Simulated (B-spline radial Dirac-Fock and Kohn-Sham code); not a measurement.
**Subshell cross sections of Bk²⁺, photon energy 108 eV**

System: Bk²⁺ in the configuration [Rn] 5f9.

Input file task.json (cfg lists n, l and occupation; rrms is the nuclear radius in fm):

```json
{"items": [{
  "Z": 97,
  "q": 2,
  "cfg": [[1, 0, 2], [2, 0, 2], [2, 1, 6], [3, 0, 2], [3, 1, 6], [3, 2, 10], [4, 0, 2], [4, 1, 6], [4, 2, 10], [4, 3, 14], [5, 0, 2], [5, 1, 6], [5, 2, 10], [5, 3, 9], [6, 0, 2], [6, 1, 6]],
  "A": 247,
  "rrms": 5.8153,
  "do": ["binding", "quiet", "photo"],
  "hv": [52.7, 62.4, 108.0, 155.0, 173.0, 188.0, 687.0, 807.0, 846.0, 1060.0, 1170.0, 1610.0, 1680.0, 2890.0, 2980.0, 3740.0, 3980.0, 7850.0, 11200.0, 15500.0, 27300.0, 32200.0, 67100.0, 151000.0]
}]}
```

Launch: `python xray_run.py task.json out`

Method: independent-particle photoionisation in a Dirac-Hartree-Slater potential with a Latter tail, all multipoles, thresholds from Dirac-Fock ΔSCF. Computed with a B-spline atomic structure program. The asymmetry parameter β is from the dipole term alone. Kinetic energies are from the vacuum level. Open shells are spread statistically over j, without multiplet splitting.

The last column is dσ/dΩ = σ/(4π) · [1 − (β/2) P₂(cos θ)] at θ = 90° from the beam of unpolarised light.

```
  subshell  electrons  binding (eV)  kinetic (eV)  σ (kb)      β  dσ/dΩ (kb/sr)
O6 (5f5/2)       3.86         21.84         86.16    4140   0.49            371
O7 (5f7/2)       5.14         20.31         87.69    5050   0.53            456
   P1 (6s)          2         76.79         31.21    86.6  -0.83           5.46
P2 (6p1/2)          2         52.18         55.82     347   1.65           39.0
P3 (6p3/2)          4         39.39         68.61     232   0.35           20.1
```

Branching ratios of the spin-orbit partners (statistical value in brackets): 5f 1.22 (1.33), 6p 0.67 (2.00).

At such low photon energies correlation between channels can change these cross sections by tens of per cent.

Run: 6.7 s of CPU time on 1 thread of Neoverse-V1 (shared host), peak memory 0.47 GiB.
